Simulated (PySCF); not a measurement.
**Spinor energies of Bk⁹⁶⁺ (berkelium, charge +96)**

Start: 1s1; 1s1/2 filled at m_j = +1/2. Calculated with PySCF 2.14 in an even-tempered Gaussian basis (14 s from 430 bohr⁻², ratio 2.4; 12 p from 550 bohr⁻², ratio 2.4; 3 d from 1700 bohr⁻², ratio 2.6; 3 f from 2500 bohr⁻², ratio 2.6): generalised Hartree-Fock with the X2C-1e Hamiltonian and a Gaussian nucleus; one run each with spin-orbit coupling (SO) switched off, then screened by Boettger's factors.

| spinor shell | electrons | ε, spin-free (eV) | ε, screened SO (eV) | weight of nominal j (screened SO) | rms radius, screened SO (bohr) |
| --- | --- | --- | --- | --- | --- |
| 1s1/2 | 1 | -149721.5 | -149721.5 | 1.000 | 0.0139 |

| quantity | spin-free | screened SO |
| --- | --- | --- |
| E (hartree) | -5502.16242 | -5502.16242 |
| M_J | 1/2 | 1/2 |
| ⟨J²⟩ | 0.750 | 0.750 |
| ⟨L²⟩ | 0.000 | 0.000 |
| ⟨S²⟩ | 0.750 | 0.750 |

Breit and QED terms are absent; they matter most for the inner s and p1/2 levels.

Densities and radii are taken from the X2C orbitals without a picture-change correction, which distorts them close to the nucleus.

Without spin-orbit coupling the j labels of p, d and f shells carry no meaning; the spin-free column gives the mean over the occupied spinors of each nl shell.
